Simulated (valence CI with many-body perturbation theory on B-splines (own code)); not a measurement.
# E1 transitions of Db²³⁺

Method: valence CI with perturbative core correlation (CI+MBPT): four valence electrons over a frozen Dirac-Fock core [Xe] 4f14 5d10, radial functions for each j: 8 s, 8 p, 9 d, 9 f, 6 g, 3 h, 2 i, with the one-electron correlation potential Σ1, the two-electron term Σ2, the three-electron term Σ3, Breit, model QED; selected CI, second order for the rest (own B-spline code, finite nucleus).

No measured levels were compared; by estimate terms of the open shell hold to a few per cent of their energy, and close levels can change places; configurations with another count of f electrons can be misplaced by thousands of cm⁻¹. Core correlation moves these levels by up to 19000 cm⁻¹, and in measured spectra 5 to 20 % of such shifts remained as error; rates that hang on mixing are uncertain with them. The start configuration was taken from a lighter ion of the sequence.

Lines 51 to 100 of 198 in falling wavelength, among levels below 181810 cm⁻¹, chosen from the strongest by gf and those to the six lowest levels. Wavelengths and rates use the calculated energies, so an error of 2000 cm⁻¹ moves a line at 151.3 nm by 3 % and its rate by three times that or more. Electric multipoles are in the length gauge, E1 and E2 with the static RPA response of the core. Weak lines are less certain than strong ones. Lines between different terms over intervals too small for the method are left out, as are lines whose strength nearly cancels. Where a level lies close to another of its J and parity, the split of strength between their lines is uncertain. The highest levels of a list are the least certain.

Levels are named by their leading jj configuration (3d3/2^4 stands for four electrons in 3d with j = 3/2), which in mixed levels can hold well under half, so a name can repeat and another be missing. Letters in brackets count levels of one name in rising energy.

```tsv
λ vac (nm)	Upper	Lower	A (s⁻¹)	log gf	Branch %
151.3	(5f5/2^2 5f7/2 6s) J=2 [c]	(5f5/2 5f7/2 6s^2) J=1	4.04e+04	-4.16	14.4
150.1	(5f5/2^2 5f7/2 6s) J=4 [d]	(5f7/2^2 6s^2) J=4	8.56e+03	-4.58	1.3
149.9	(5f5/2^2 5f7/2 6s) J=3 [b]	(5f5/2 5f7/2 6s^2) J=2	3.82e+04	-4.04	22.2
149.8	(5f5/2 5f7/2^2 6s) J=3 [b]	(5f7/2^2 6s^2) J=2	7.41e+04	-3.76	16.5
149.5	(5f5/2^2 5f7/2 6s) J=5 [a]	(5f5/2 5f7/2 6s^2) J=5	6.99e+01	-6.59	0.2
148.0	(5f5/2^2 5f7/2 6s) J=1 [b]	(5f5/2 5f7/2 6s^2) J=1	1.61e+04	-4.80	5.1
145.7	(5f5/2^2 5f7/2 6s) J=4 [a]	(5f5/2 5f7/2 6s^2) J=3	4.54e+04	-3.89	39.2
145.4	(5f5/2^2 5f7/2 6s) J=4 [a]	(5f5/2 5f7/2 6s^2) J=4	9.55e+03	-4.56	8.3
143.7	(5f5/2 5f7/2^2 6s) J=5 [a]	(5f7/2^2 6s^2) J=4	3.38e+04	-3.94	18.9
141.9	(5f5/2^2 5f7/2 6s) J=2 [a]	(5f5/2 5f7/2 6s^2) J=3	1.16e+04	-4.76	10.4
139.9	(5f5/2^2 5f7/2 6s) J=3 [a]	(5f5/2 5f7/2 6s^2) J=3	5.87e+03	-4.92	6.0
139.6	(5f5/2^2 5f7/2 6s) J=3 [c]	(5f5/2 5f7/2 6s^2) J=2	6.91e+04	-3.85	27.8
139.6	(5f5/2^2 5f7/2 6s) J=3 [a]	(5f5/2 5f7/2 6s^2) J=4	4.11e+03	-5.08	4.2
139.6	(5f5/2 5f7/2^2 6s) J=2 [b]	(5f7/2^2 6s^2) J=2	6.86e+04	-4.00	6.1
139.4	(5f5/2 5f7/2^2 6s) J=4 [a]	(5f7/2^2 6s^2) J=4	1.97e+04	-4.29	6.5
137.0	(5f5/2 5f7/2^2 6s) J=1 [b]	(5f7/2^2 6s^2) J=2	5.02e+04	-4.37	5.5
136.5	(5f5/2^3 6s) J=5	(5f5/2^2 6s^2) J=4	1.01e+04	-4.51	67.0
135.5	(5f5/2^2 5f7/2 6s) J=5 [b]	(5f5/2 5f7/2 6s^2) J=4	3.74e+04	-3.95	41.9
134.3	(5f5/2 5f7/2^2 6s) J=6 [b]	(5f7/2^2 6s^2) J=6	6.83e+04	-3.62	47.3
133.8	(5f5/2^3 6s) J=1	(5f5/2^2 6s^2) J=2	3.13e+05	-3.60	99.3
131.3	(5f5/2^2 5f7/2 6s) J=4 [a]	(5f5/2 5f7/2 6s^2) J=5	1.29e+00	-8.52	0.0
131.0	(5f5/2^2 5f7/2 6s) J=1 [c]	(5f5/2 5f7/2 6s^2) J=1	5.87e+04	-4.34	3.6
130.6	(5f5/2^2 5f7/2 6s) J=1 [b]	(5f5/2 5f7/2 6s^2) J=2	2.19e+05	-3.77	69.4
127.2	(5f5/2^2 5f7/2 6s) J=7 [b]	(5f5/2 5f7/2 6s^2) J=6	1.17e+04	-4.37	74.6
126.4	(5f5/2^3 6s) J=2 [a]	(5f5/2^2 6s^2) J=2	2.36e+05	-3.55	96.5
126.2	(5f5/2^2 5f7/2 6s) J=5 [c]	(5f5/2 5f7/2 6s^2) J=6	4.89e+04	-3.89	10.5
125.9	(5f5/2 5f7/2^2 6s) J=4 [b]	(5f7/2^2 6s^2) J=4	7.58e+04	-3.79	29.0
125.4	(5f5/2^2 5f7/2 6s) J=6 [c]	(5f5/2 5f7/2 6s^2) J=6	2.22e+05	-3.17	47.6
125.2	(5f5/2^2 5f7/2 6s) J=1 [a]	(5f5/2^2 6s^2) J=0	4.57e+04	-4.49	10.4
124.6	(5f5/2 5f7/2^2 6s) J=5 [b]	(5f7/2^2 6s^2) J=6	3.99e+03	-4.99	1.2
123.4	(5f5/2^2 5f7/2 6s) J=4 [b]	(5f5/2 5f7/2 6s^2) J=3	3.80e+04	-4.11	21.6
123.3	(5f5/2^2 5f7/2 6s) J=5 [b]	(5f5/2 5f7/2 6s^2) J=5	2.14e+04	-4.27	24.0
123.2	(5f5/2^2 5f7/2 6s) J=4 [b]	(5f5/2 5f7/2 6s^2) J=4	1.83e+04	-4.43	10.4
122.5	(5f5/2^2 5f7/2 6s) J=3 [d]	(5f5/2 5f7/2 6s^2) J=2	3.88e+04	-4.21	13.0
121.6	(5f5/2 5f7/2^2 6s) J=4 [c]	(5f7/2^2 6s^2) J=4	1.01e+04	-4.70	6.1
121.4	(5f5/2 5f7/2^2 6s) J=5 [b]	(5f7/2^2 6s^2) J=4	3.88e+03	-5.03	1.2
120.6	(5f5/2^2 5f7/2 6s) J=2 [b]	(5f5/2 5f7/2 6s^2) J=3	4.63e+02	-6.30	0.1
118.2	(5f5/2^2 5f7/2 6s) J=4 [c]	(5f5/2 5f7/2 6s^2) J=3	5.49e+04	-3.98	64.8
118.0	(5f5/2^2 5f7/2 6s) J=4 [c]	(5f5/2 5f7/2 6s^2) J=4	8.74e+01	-6.78	0.1
117.3	(5f5/2^2 5f7/2 6s) J=3 [b]	(5f5/2 5f7/2 6s^2) J=3	1.15e+05	-3.78	66.7
117.1	(5f5/2^2 5f7/2 6s) J=3 [b]	(5f5/2 5f7/2 6s^2) J=4	1.07e+04	-4.81	6.2
116.4	(5f5/2 5f7/2^2 6s) J=5 [c]	(5f7/2^2 6s^2) J=6	6.39e+04	-3.85	11.3
116.1	(5f5/2^2 5f7/2 6s) J=2 [d]	(5f5/2 5f7/2 6s^2) J=2	5.38e+04	-4.26	25.4
114.9	(5f5/2 5f7/2^2 6s) J=3 [b]	(5f7/2^2 6s^2) J=4	1.32e+04	-4.74	3.0
114.2	(5f5/2^3 6s) J=2 [b]	(5f5/2^2 6s^2) J=2	2.33e+03	-5.64	42.0
113.8	(5f5/2^2 5f7/2 6s) J=5 [d]	(5f5/2 5f7/2 6s^2) J=6	1.78e+05	-3.42	40.4
113.0	(5f5/2 5f7/2^2 6s) J=7 [a]	(5f5/2 5f7/2 6s^2) J=6	2.93e+04	-4.08	25.8
113.0	(5f5/2^2 5f7/2 6s) J=4 [b]	(5f5/2 5f7/2 6s^2) J=5	8.20e+03	-4.85	4.7
112.6	(5f5/2^2 5f7/2 6s) J=6 [b]	(5f5/2 5f7/2 6s^2) J=5	4.62e+04	-3.94	90.2
110.9	(5f5/2^2 5f7/2 6s) J=3 [c]	(5f5/2 5f7/2 6s^2) J=3	3.68e+02	-6.32	0.1
```

The run behind this took 7.5 min on one thread of Arm Neoverse V1. The host was shared with other jobs, which can slow a run.
